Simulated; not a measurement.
Problem. These are the eigenvalues of the occupied orbitals of an atom or ion with whole-number occupations (eV). Calculated with a radial shooting solver on a logarithmic mesh with Libxc functionals: Dirac Kohn-Sham, PBEsol, spin-unpolarised, spherical densities, finite nucleus; Fermi nuclear charge, rms radius of each element as measured or else 0.836 A^(1/3) + 0.57 fm.

1s1/2: -169308.3
2s1/2: -33736.72
2p1/2: -32799.43
2p3/2: -24413.47
3s1/2: -8997.341
3p1/2: -8546.176
3p3/2: -6540.117
3d3/2: -5831.526
3d5/2: -5469.277
4s1/2: -2576.506
4p1/2: -2359.675
4p3/2: -1798.710
4d3/2: -1459.156
4d5/2: -1364.272
4f5/2: -917.3011
4f7/2: -889.9387
5s1/2: -715.5678
5p1/2: -621.4136
5p3/2: -466.4424
5d3/2: -328.7673
5d5/2: -306.1928
6s1/2: -203.4582
6p1/2: -171.0234
5f5/2: -147.2891
5f7/2: -142.9668
6p3/2: -139.1676

Which element is it, and in what charge state? The configuration may be excited. Open shells, if any, fill j = l - 1/2 first.

Solution. Z = 107, bohrium, charge +8: Bh8+ in [Rn] 5f13. The list shows which subshells hold electrons but not how many an open one holds; the 1s level, -6222 hartree, gives Z - s = 111.6 by -(Z - s)^2/2, which with screening and relativity narrows Z to a few neighbours, and the depths of the outer levels then fix element, charge and occupations together.

Timing: the run behind this took 0.24 s of wall time on one thread (processor not recorded).
